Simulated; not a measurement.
The numbers below are computed, except where a source is named.
The lanthanum ion La+, 56 electrons, occupied as [Xe] 5d2. Level of theory: scalar-relativistic Kohn-Sham, PBE, spin-polarised, spherical densities, finite nucleus; open shells are filled with parallel spins first (spin-orbit coupling, left out, can overturn this in heavy ions); Fermi nuclear charge, rms radius 4.855 fm (a radial shooting solver on a logarithmic mesh with Libxc functionals).

Local quantities along the radius. ELF = 1/(1 + alpha^2) is the electron localisation function; alpha = (tau - tau_W)/tau_unif compares the Pauli kinetic energy density with that of the uniform gas (summed over spins); 4 pi r^2 rho is in e/bohr; r v_xc is r times the local exchange-correlation potential of spin up (hartree bohr); s = |grad rho|/(2 (3 pi^2)^(1/3) rho^(4/3)) is the reduced gradient. tau is taken from the large components.

r (bohr)    ELF    alpha  4 pi r^2 rho   r v_xc       s
0.002476  0.999  0.02739         11.37  -0.1679  0.5742
0.002882  0.999  0.02905         14.31  -0.1846  0.5562
0.003329  0.999  0.03111         17.66  -0.2024  0.5434
0.003875  0.999  0.03393         21.88  -0.2232  0.5344
0.004475  0.999  0.03742         26.54  -0.2450  0.5297
0.00521   0.998  0.04226         32.18  -0.2701  0.5290
0.006017  0.998  0.04838         38.13  -0.2956  0.5323
0.007004  0.997  0.05712         44.93  -0.3242  0.5401
0.008089  0.995  0.06856         51.61  -0.3524  0.5518
0.009417  0.993  0.08563         58.57  -0.3828  0.5690
0.01088   0.988   0.1091         64.62  -0.4114  0.5901
0.01266   0.979   0.1460         69.87  -0.4405  0.6174
0.01462   0.962   0.1994         73.28  -0.4657  0.6473
0.01702   0.924   0.2875         74.81  -0.4890  0.6809
0.01966   0.851   0.4185         74.22  -0.5070  0.7095
0.02289   0.716   0.6298         71.82  -0.5215  0.7255
0.02643   0.548   0.9086         68.74  -0.5318  0.7106
0.03077   0.396    1.235         66.12  -0.5408  0.6442
0.03554   0.327    1.436         65.77  -0.5535  0.5320
0.04137   0.342    1.386         68.95  -0.5878  0.3987
0.04778   0.435    1.139         75.52  -0.6497  0.3094
0.05562   0.579   0.8524         84.82  -0.7315  0.2808
0.06423   0.692   0.6665         93.15  -0.8044  0.3061
0.07478   0.747   0.5826         97.89  -0.8632  0.3659
0.08636   0.728   0.6118         96.24  -0.8950  0.4350
0.1005    0.620   0.7836         88.45  -0.9019  0.4956
0.1161    0.455    1.095         78.88  -0.8905  0.4999
0.1352    0.337    1.401         72.11  -0.8844  0.4067
0.1561    0.362    1.329         72.42  -0.9358  0.2757
0.1817    0.518   0.9649         78.60   -1.055  0.2158
0.2099    0.678   0.6892         83.89   -1.160  0.2590
0.2443    0.757   0.5671         81.30   -1.216  0.3711
0.2822    0.727   0.6121         68.66   -1.195  0.5143
0.3285    0.527   0.9479         49.71   -1.100  0.6614
0.3794    0.256    1.703         35.15  -0.9805  0.6450
0.4417    0.214    1.918         29.47  -0.9404  0.3428
0.5101    0.449    1.109         31.63   -1.119  0.1751
0.5938    0.714   0.6334         34.65   -1.257  0.2484
0.6858    0.768   0.5494         32.77   -1.304  0.3990
0.7983    0.684   0.6803         25.60   -1.245  0.5778
0.922     0.475    1.052         17.64   -1.126  0.7181
1.073     0.275    1.622         11.66   -1.001  0.7090
1.24      0.285    1.583         9.019  -0.9755  0.5349
1.443     0.515   0.9712         7.963   -1.060  0.4440
1.667     0.715   0.6321         7.042   -1.113  0.5210
1.94      0.750   0.5770         5.521   -1.107  0.6949
2.241     0.661   0.7155         3.836   -1.048  0.9109
2.609     0.470    1.062         2.301  -0.9464   1.181
3.013     0.280    1.603         1.301  -0.8352   1.468
3.507     0.152    2.361        0.6773  -0.7187   1.803
4.05      0.088    3.219        0.3546  -0.6147   2.199
4.715     0.048    4.461        0.1713  -0.5250   2.832
5.445     0.023    6.486       0.07922  -0.4728   3.856
6.339     0.008    10.84       0.03034  -0.4302   5.823
7.321     0.002    20.36       0.01005  -0.3595   9.379
8.523     0.000    47.51      0.002408  -0.2539   17.00
9.843     0.000    129.0     0.0004656  -0.1583   32.74

On this mesh the ELF has minima near r = 0.036, 0.14, 0.44, 1.1 bohr, which separate the shells, and maxima near 0.075 (0.75), 0.24 (0.76), 0.69 (0.77), 1.9 (0.75).

The calculation behind this took 0.3 s (wall time) on one thread (processor not recorded).
